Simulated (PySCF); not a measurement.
Does the answer move with the share of exact exchange?

Species: C4H5ClGe.
InChI=1S/C4H5ClGe/c5-4-2-1-3-6-4/h1-3H,6H2

PySCF, def2-SVPD basis, density fitting, gas phase, PBE0-D3(BJ)/def2-SVP geometry; singlet excitations by full TDDFT with frozen cores, triplets by Tamm–Dancoff TDDFT and ionisation energies by ΔSCF, from the lowest of the holes tried. One functional is left out:

```
functional  exact exchange (%)  HOMO energy (eV)  LUMO energy (eV)  lowest singlet excitation (eV)  lowest triplet excitation (eV)  dipole moment (D)  mean polarisability (au)  vertical ionisation energy (eV)
       LDA                   0             -5.86             -2.78                            3.92                            2.68              1.460                      93.8                             8.65
       PBE                   0             -5.69             -2.59                            3.92                            2.53              1.497                      92.7                             8.43
     B3LYP                  20             -6.48             -1.91                            4.09                            2.55              1.617                      90.3                             8.50
 BHandHLYP                  50             -7.54             -0.72                            4.32                            2.48              1.771                      87.2                             8.41
```

Q: Predict the row of PBE0 (25 % exact exchange) by straight lines through the other rows, and check it.

A: 
| property | line | computed | computed − line | B3LYP (20 %), for comparison |
| --- | --- | --- | --- | --- |
| HOMO energy (eV) | -6.66 | -6.71 | -0.05 | -6.48 |
| LUMO energy (eV) | -1.71 | -1.74 | -0.03 | -1.91 |
| lowest singlet excitation (eV) | 4.12 | 4.18 | +0.06 | 4.09 |
| lowest triplet excitation (eV) | 2.54 | 2.51 | -0.03 | 2.55 |
| dipole moment (D) | 1.630 | 1.653 | +0.023 | 1.617 |
| mean polarisability (au) | 90.1 | 89.2 | -0.9 | 90.3 |
| vertical ionisation energy (eV) | 8.48 | 8.53 | +0.05 | 8.50 |

Q: Which of these properties follows the share of exact exchange most closely, and which least?

A: Most closely the lowest singlet excitation, least the vertical ionisation energy; the correlations over the tabulated rows are lowest singlet excitation 1.000, HOMO energy -0.997, LUMO energy 0.997, dipole moment 0.991, mean polarisability -0.984, lowest triplet excitation -0.695, vertical ionisation energy -0.561. The lowest singlet excitation moves by +0.080 eV for every 10 %. Functionals with the same share still differ in their other parts: at 0 % LDA and PBE differ by 0.00 eV in it.

Wall-clock times with 11 atoms in the input: TDDFT BHandHLYP/def2-SVPD, 58 s; TDDFT PBE0/def2-SVPD, 78 s; TDDFT B3LYP/def2-SVPD, 78 s; TDDFT LDA/def2-SVPD, 95 s; TDDFT PBE/def2-SVPD, 98 s. They ran on one thread of Arm Neoverse V1. The times give a sense of scale, and aren't a controlled comparison. The hosts were shared with other jobs, which can slow a run.
